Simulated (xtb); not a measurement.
SSn, singlet, geometry from GFN2-xTB (such geometries of metal compounds can be far from the true shape), atoms displaced at random by about 0.06 Å a coordinate; GFN2-xTB (xtb 6.7.1).

This input is right and runs as meant.

Here is a job for xtb.
```
$ xtb mol.xyz --gfn 2 --chrg 0 --uhf 0 --ohess --json

# file mol.xyz
2

Sn    -0.04366146    -0.03633467    -0.42777074
S     -0.07213193     0.01086387     1.63873099
```

It converges to -5.41221 Eh.

Edit:
```diff
-$ xtb mol.xyz --gfn 2 --chrg 0 --uhf 0 --ohess --json
+$ xtb mol.xyz --gfn 2 --chrg 0 --uhf 0 --ohess --gnf2 --json
```

Question: What happens when this is run?

Answer: An option is misspelt. The program ignores the option; the run is otherwise unchanged.

Edit:
```diff
-$ xtb mol.xyz --gfn 2 --chrg 0 --uhf 0 --ohess --json
+$ xtb mol.xyz --gfn 3 --chrg 0 --uhf 0 --ohess --json
```

Question: Predict the outcome of the edited job.

Answer: --gfn 3 names no method. The program accepts it and gives the same energy as the correct input, -5.41221 Eh, so here the slip does no harm.

Edit:
```diff
-$ xtb mol.xyz --gfn 2 --chrg 0 --uhf 0 --ohess --json
+$ xtb mol.xyz --gfn 2 --chrg 0 --uhf 0 --hess --json
```

Question: What does the program do after this edit?

Answer: --hess was run on a geometry that wasn't optimised. The run ends without an error, but with the wrong result: -5.39590 Eh against -5.41221 Eh for the correct input (10.23 kcal/mol). Signs: gap 3.54 eV in place of 2.84 eV; gradient norm 0.173 Eh/bohr in place of 0.000 Eh/bohr.
